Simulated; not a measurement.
Species: Np. Configuration: [Rn] 5f4 6d1 7s2. Calculated with a radial shooting solver on a logarithmic mesh with Libxc functionals: scalar-relativistic Kohn-Sham, LDA (Slater exchange, Perdew-Wang correlation), spin-polarised, spherical densities, point nucleus; open shells are filled with parallel spins first (spin-orbit coupling, left out, can overturn this in heavy ions).

Unscreened Slater integrals over Kohn-Sham orbitals (hartree). They are taken over the spin-up orbitals.

F0(6d,6d): 0.29097
F2(6d,6d): 0.14781
F4(6d,6d): 0.096220
F0(6d,7s): 0.25241
G2(6d,7s): 0.10132
F0(6d,5f): 0.36774
F2(6d,5f): 0.11776
F4(6d,5f): 0.062745
G1(6d,5f): 0.076312
G3(6d,5f): 0.054130
G5(6d,5f): 0.039944
F0(6d,6p): 0.35575
F2(6d,6p): 0.15468
G1(6d,6p): 0.15930
G3(6d,6p): 0.099067
F0(7s,7s): 0.23104
F0(7s,5f): 0.29148
G3(7s,5f): 0.019797
F0(7s,6p): 0.28488
G1(7s,6p): 0.027229
F0(5f,5f): 0.65739
F2(5f,5f): 0.32065
F4(5f,5f): 0.20705
F6(5f,5f): 0.15115
F0(5f,6p): 0.55632
F2(5f,6p): 0.25488
G2(5f,6p): 0.18220
G4(5f,6p): 0.13196
F0(6p,6p): 0.50712
F2(6p,6p): 0.27638

Derived for the open shells (J is the average intra-shell exchange parameter used in DFT+U). 5f: F4/F2 = 0.646, F6/F2 = 0.471, J = (286 F2 + 195 F4 + 250 F6)/6435 = 0.02640 hartree. 6d: Racah B = F2/49 - 5 F4/441 = 0.001926 hartree, C = 35 F4/441 = 0.007637 hartree, C/B = 3.97, F4/F2 = 0.651, J = (F2 + F4)/14 = 0.01743 hartree.

Timing: the run behind this took 0.3 s on one thread (processor not recorded).
